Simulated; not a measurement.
Exchange energies: the exact (Fock) value of the Kohn-Sham orbitals and density-functional approximations, in hartree. Species: B4+ 1s1; Tc [Kr] 4d5 5s2; Rf3+ [Rn] 5f14 7s1; Re [Xe] 4f14 5d5 6s2; Hs15+ [Rn] 5f7. Calculated with a radial shooting solver on a logarithmic mesh with Libxc functionals: non-relativistic Kohn-Sham, LDA (Slater exchange, Perdew-Wang correlation), spin-polarised, spherical densities, point nucleus. Every spin shell is full or empty, so the densities are truly spherical. Functionals are evaluated on that one density, not self-consistently.

exact: B4+ -1.54590; Tc -124.211; Rf3+ -527.187; Re -309.829; Hs15+ -548.141
LDA: B4+ -1.3264; Tc -117.84; Rf3+ -509.55; Re -298.04; Hs15+ -529.56
PBEsol: B4+ -1.4488; Tc -121.29; Rf3+ -518.82; Re -304.47; Hs15+ -539.22
RPBE: B4+ -1.5406; Tc -124.00; Rf3+ -526.08; Re -309.51; Hs15+ -546.79
PW91: B4+ -1.5192; Tc -124.26; Rf3+ -527.50; Re -310.34; Hs15+ -548.23
WC: B4+ -1.4843; Tc -123.12; Rf3+ -524.39; Re -308.20; Hs15+ -545.00
AM05: B4+ -1.3761; Tc -118.31; Rf3+ -510.36; Re -298.69; Hs15+ -530.45
SOGGA: B4+ -1.4453; Tc -121.27; Rf3+ -518.79; Re -304.44; Hs15+ -539.18
B86b: B4+ -1.5292; Tc -124.28; Rf3+ -527.20; Re -310.21; Hs15+ -547.92
EV93: B4+ -1.6043; Tc -124.02; Rf3+ -524.31; Re -308.66; Hs15+ -545.01
APBE: B4+ -1.5384; Tc -124.70; Rf3+ -528.33; Re -311.00; Hs15+ -549.10
revTPSS: B4+ -1.5463; Tc -123.15; Rf3+ -522.65; Re -307.35; Hs15+ -543.21
Tao-Mo: B4+ -1.5467; Tc -123.31; Rf3+ -522.96; Re -307.57; Hs15+ -543.53

Timing: 5 timed runs behind this needed 0.03 to 0.24 s of wall time each (median 0.21 s), on one thread (processor not recorded).
